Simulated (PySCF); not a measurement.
Molfile (atoms numbered from 1):
```
C6H11N
     RDKit          3D

 18 19  0  0  0  0  0  0  0  0999 V2000
    2.1022    0.5706    0.7288 C   0  0  0  0  0  0  0  0  0  0  0  0
    0.9693    1.0590   -0.0329 N   0  0  0  0  0  0  0  0  0  0  0  0
   -0.0953    0.0987   -0.2125 C   0  0  1  0  0  0  0  0  0  0  0  0
    0.2767   -1.1266   -1.0385 C   0  0  0  0  0  0  0  0  0  0  0  0
   -1.0293    0.0260    0.9605 C   0  0  1  0  0  0  0  0  0  0  0  0
   -2.2610   -0.4125    0.2380 C   0  0  0  0  0  0  0  0  0  0  0  0
   -1.4557    0.7305   -0.2898 C   0  0  2  0  0  0  0  0  0  0  0  0
    2.7731    1.4062    0.9252 H   0  0  0  0  0  0  0  0  0  0  0  0
    1.7377    0.1842    1.6795 H   0  0  0  0  0  0  0  0  0  0  0  0
    2.6732   -0.2237    0.2282 H   0  0  0  0  0  0  0  0  0  0  0  0
    1.2836    1.4026   -0.9359 H   0  0  0  0  0  0  0  0  0  0  0  0
    0.9008   -0.8187   -1.8772 H   0  0  0  0  0  0  0  0  0  0  0  0
   -0.5972   -1.6274   -1.4401 H   0  0  0  0  0  0  0  0  0  0  0  0
    0.8365   -1.8376   -0.4335 H   0  0  0  0  0  0  0  0  0  0  0  0
   -0.8994    0.3612    1.9676 H   0  0  0  0  0  0  0  0  0  0  0  0
   -2.2810   -1.3617   -0.2814 H   0  0  0  0  0  0  0  0  0  0  0  0
   -3.2108   -0.1679    0.6986 H   0  0  0  0  0  0  0  0  0  0  0  0
   -1.7322    1.7432   -0.4915 H   0  0  0  0  0  0  0  0  0  0  0  0
  1  2  1  0
  3  2  1  1
  3  4  1  0
  3  5  1  0
  5  6  1  0
  6  7  1  0
  7  3  1  0
  7  5  1  0
  1  8  1  0
  1  9  1  0
  1 10  1  0
  2 11  1  0
  4 12  1  0
  4 13  1  0
  4 14  1  0
  5 15  1  1
  6 16  1  0
  6 17  1  0
  7 18  1  1
M  END
```

Non-relativistic, no solvent, one conformer, one averaged value for each set of equivalent atoms. GIAO PBE0/pcSseg-1 shieldings; coordinates at the GFN2-xTB level; PySCF.

Chemical shifts δ = σref − σ; ¹³C vs TMS, all at this level.

Problem. Do the ¹³C shifts follow the atomic charges (in e)? Tabulate both.

Solution. 
```csv
atoms,hybridisation,δ (ppm),σ para (ppm),Hirshfeld,IAO,Mulliken,ESP-fitted
C3,sp3,63.6,-124,+0.06,+0.13,-0.24,+0.36
C1,sp3,36.7,-95,-0.07,-0.30,-0.11,+0.08
C6,sp3,26.4,-96,-0.08,-0.28,-0.16,-0.41
C4,sp3,13.9,-73,-0.13,-0.44,-0.13,-0.51
C5/C7,sp3,13.3,-76,-0.06,-0.16,-0.06,-0.15
```

Correlation coefficients of δ with charge over these carbons: Hirshfeld +0.88, IAO +0.78, Mulliken -0.83, ESP-fitted +0.86; with the paramagnetic shielding -0.98. With so few points these coefficients are fragile. Charge is one influence among several: hybridisation and low-lying excitations act through the paramagnetic term.

Shifts are as computed. Against solution values, carbons near 30 ppm lie about +3 ppm off and those near 130 ppm about +5 ppm. Of 1211 compounds with measured shifts, 218 miss one by over three times the rms of a fit or turn the order of signals round; such compounds aren't used in these exercises.

Time and hardware: the PBE0/pcSseg-1 NMR shielding run behind this (18 atoms in its input) took 22 s (wall time) on one thread of Arm Neoverse V1, with a peak memory of 0.79 GiB. The host was shared with other jobs, which can slow a run.
